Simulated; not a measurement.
Reactions of C3H9ClSi, SMILES `CCC([SiH3])Cl`.

Isolated molecules relaxed with PBE0-D4/def2-TZVP; ΔE leaves out vibrations. CCSD(T)/CBS is the MP2 limit (def2-TZVPP, def2-QZVPP) plus CCSD(T) − MP2 in def2-TZVPP, frozen cores. This one scheme is used for every species, atoms too. For atomizations the MP2-based limit and the directly extrapolated one differ by several kJ/mol either way, and by 10 to 25 for some Ge, Se and Sn compounds, so smaller differences from it don't rank the levels. Functionals use def2-TZVPP. No spin–orbit coupling; open shells (•) take unrestricted orbitals. Spin–orbit coupling would lower the free atoms: a little for C, Cl, Si. Elements past krypton have def2 core potentials. Bonds to Br, In, Sc, Sn are less sure, by a few kJ/mol each and by 10 to 20 or more in all where they break to atoms, as the def2 sets lack core-valence functions. Scalar relativity is left out up to krypton. One conformer a species, not always the lowest.

| reaction | ωB97M-V (kJ/mol) | HF/CBS(def2) (kJ/mol) | CCSD(T)/CBS(def2) (kJ/mol) |
| --- | --- | --- | --- |
| `CCC([SiH3])Cl` → 3 C• + Cl• + 9 H• + Si• | 5011 | 3782 | 4999 |
| `CCC([SiH3])Cl` → `CC(C)[SiH2]Cl` | -160 | -163 | -158 |
| `CCC([SiH3])Cl` + `C[O][Sc]([OH])[Cl]` → `C[O][Sc]([Cl])[O][SiH3]` + `CCCCl` | -119 | -155 | -124 |
| `CCC([SiH3])Cl` + H–F → `FCC([SiH3])Cl` + CH₄ | 32 | 18 | 45 |
| `CCC([SiH3])Cl` → `CC([SiH3])Cl` + `[CH2]` (triplet) | 439 | 287 | 438 |
| `CCC([SiH3])Cl` + `NC(N)O` → `COC(N)N` + `CC([SiH3])Cl` | 39 | 30 | 43 |
| `CCC([SiH3])Cl` + `[OH][SnH3]` → `[SiH3][O][SnH3]` + `CCCCl` | -116 | -150 | -118 |
| `CCC([SiH3])Cl` → `CCCCl` + `[SiH2]` | 220 | 196 | 225 |
| `CCC([SiH3])Cl` + HBr → `[SiH3]C(Cl)Br` + `CC` | 32 | 31 | 31 |
| `CCC([SiH3])Cl` + `[NH2][InH][OH]` → `[OH][InH][NH][SiH3]` + `CCCCl` | -71 | -93 | -73 |

Largest T1 diagnostic: 0.016, for `[NH2][InH][OH]`.

Wall times of runs on species here (2 to 14 atoms): PBE0-D4/def2-TZVPP single point (20 runs), 0.15 to 13 s each on 2 to 4 threads, plus one NVIDIA H100 GPU for one of the runs; PBE0-D4/def2-TZVP vibrational analysis (17 runs), 0.9 s to 4 min each on 2 to 4 threads, plus one NVIDIA H100 GPU for one of the runs. They ran on various AMD EPYC, Arm Neoverse and Intel Xeon processors (where recorded). Some hosts and some GPUs were shared, and the program was a development build.
